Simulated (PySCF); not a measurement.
## Substituent effects on chemical shifts

Parent skeleton `[CH2:1]=[CH:2][O:3][SiH:4]([OH:5])[SiH3:6]`; one hydrogen on atom 4 is replaced by X. Hydrogens on one atom are averaged.

Computational details: geometry: GFN2-xTB, shieldings: GIAO PBE0/pcSseg-1, in PySCF (averaged over atoms made equivalent by symmetry, fast rotation or ring inversion, no relativistic terms, one computed conformer, in vacuum).

δ = σ(ref) − σ, references computed at the same level: 13C (σref 186.93) and 29Si (σref 349.16) and 1H (σref 31.72) against TMS; H2O for 17O (σref 336.08).

Question: Give δ (ppm) for X = SCH3, NHSiH3, CH2Cl, CONH2, NH2, OCHO, allyl, CH2OCH3, CHF2.

Answer: 
| X | SMILES | C1 | C2 | O3 | Si4 | O5 | Si6 | H(C1) | H(C2) | H(Si6) |
| --- | --- | --- | --- | --- | --- | --- | --- | --- | --- | --- |
| SCH3 | C=CO[Si@](O)([SiH3])SC | 97.2 | 155.3 | 156.3 | -2.4 | 80.3 | -124.3 | 4.50 | 6.58 | 3.51 |
| NHSiH3 | C=CO[Si@](O)([SiH3])N[SiH3] | 101.4 | 153.7 | 156.6 | -29.8 | 68.4 | -128.6 | 4.91 | 6.52 | 3.22 |
| CH2Cl | C=CO[Si@@](O)([SiH3])CCl | 97.7 | 155.4 | 159.3 | -16.2 | 60.5 | -125.2 | 4.56 | 6.57 | 3.53 |
| CONH2 | C=CO[Si@](O)([SiH3])C(N)=O | 101.3 | 151.8 | 147.0 | -35.2 | 50.2 | -126.9 | 4.79 | 6.81 | 3.35 |
| NH2 | C=CO[Si@](N)(O)[SiH3] | 96.2 | 155.2 | 160.0 | -27.7 | 77.0 | -125.6 | 4.46 | 6.57 | 3.36 |
| OCHO | C=CO[Si@](O)([SiH3])OC=O | 102.6 | 149.5 | 162.0 | -34.9 | 69.0 | -124.7 | 4.84 | 6.74 | 3.53 |
| allyl | C=CC[Si@@](O)([SiH3])OC=C | 100.6 | 151.6 | 143.5 | -9.3 | 46.1 | -130.4 | 4.71 | 6.88 | 3.23 |
| CH2OCH3 | C=CO[Si@@](O)([SiH3])COC | 97.7 | 155.0 | 147.6 | -13.2 | 53.8 | -126.2 | 4.54 | 6.60 | 3.40 |
| CHF2 | C=CO[Si@@](O)([SiH3])C(F)F | 103.2 | 150.8 | 142.8 | -16.6 | 52.0 | -131.2 | 4.87 | 6.81 | 3.35 |

Question: Which position responds most, and to which substituents?

Answer: O5: from 46.1 ppm with allyl to 80.3 ppm with SCH3.

Experimental scales use liquid or dissolved standards, which lie at an offset from isolated H2O (liquid H2O: subtract about 36 ppm).

Time and hardware: 9 timed runs behind this (PBE0/pcSseg-1 NMR shielding; inputs of 16 to 21 atoms) took 32 to 90 s of wall time each (median 73 s), on one thread of Arm Neoverse N1 or Arm Neoverse V1. The hosts were shared, so the times are rough.
